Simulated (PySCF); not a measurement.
Mean harmonic wavenumber (cm⁻¹) of eight silicon and germanium compounds: PBE-D3(BJ) beside r2SCAN-D4, computed with PySCF for isolated molecules in the bases named; differences from unrounded values. The eight are the first of their class met in an unordered collection, after screening for sound electronic states; none was chosen by its value. Each level has its own optimised geometry.

```csv
molecule,basis,r2SCAN-D4,PBE-D3(BJ),difference
"CH₇F₂NSi₂, SMILES NC([SiH2]F)[SiH2]F",def2-SVP,1124,1092,-32
"C3H7ClSi, SMILES C[SiH2]/C=C/Cl",def2-SVP,1268,1236,-32
"C2H10O2Si2, SMILES OC[SiH]([SiH3])CO",def2-SVP,1228,1195,-33
"H₁₁NSi₄, SMILES [SiH3][Si]([SiH3])([SiH3])N",def2-SVP,1053,1024,-29
"methylsilylboronic acid (CH₇BO₂Si), SMILES C[SiH2]B(O)O",def2-SVP,1280,1248,-33
"C₂H₉NOSi₂, SMILES [SiH3]OC/C=N\[SiH3]",def2-SVP,1164,1131,-33
"Si(H)3(OAc) (C2H6O2Si), SMILES CC(=O)O[SiH3]",def2-SVP,1250,1215,-36
"C₃H₅ClOSi, SMILES Cl[Si@@H]1C=COC1",def2-SVP,1224,1191,-32
```

PBE-D3(BJ) lies below r2SCAN-D4 in 8 and above it in 0 of the eight; the mean signed difference is -32 and the largest -36 cm⁻¹.
